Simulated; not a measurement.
Reaction (formal exchange of groups at the Sn–C bond): `[CH3][SnH]([CH3])[SiH3]` + `[AlH3]` → `[CH3][SnH]([AlH2])[SiH3]` + CH₄

Calculated with an electronic-structure code (gas phase, PBE0-D4/def2-TZVP geometries, no zero-point term in ΔE). CCSD(T)/CBS adds triple-zeta CCSD(T) − MP2 to the extrapolated MP2 energy (def2 sets, frozen cores). This one scheme is used for every species. DFT in def2-TZVPP. def2 core potentials past Kr. For Sn outer-core shells are correlated without core-valence functions, which leaves a few kJ/mol of doubt a bond.

| level | ΔE (kJ/mol) |
| --- | --- |
| ωB97X-V | -67.1 |
| B2PLYP | -71.2 |

Task: What does CCSD(T)/CBS give? (An estimate is asked.)

Result: The calculation gave: -69.6 kJ/mol. The listed levels differ from it by 2.5, -1.6 kJ/mol.

Largest T1 diagnostic among the species: 0.012.

CCSD(T)/CBS has its own doubt, a few kJ/mol and more with outer-core shells, so smaller differences from it don't rank the levels.

Wall times of runs on species here: PBE0-D4/def2-TZVP vibrational analysis (3 runs), 1.7 s to 3.9 min each. They ran on 2 to 4 threads (processor not recorded). Development build of the program.
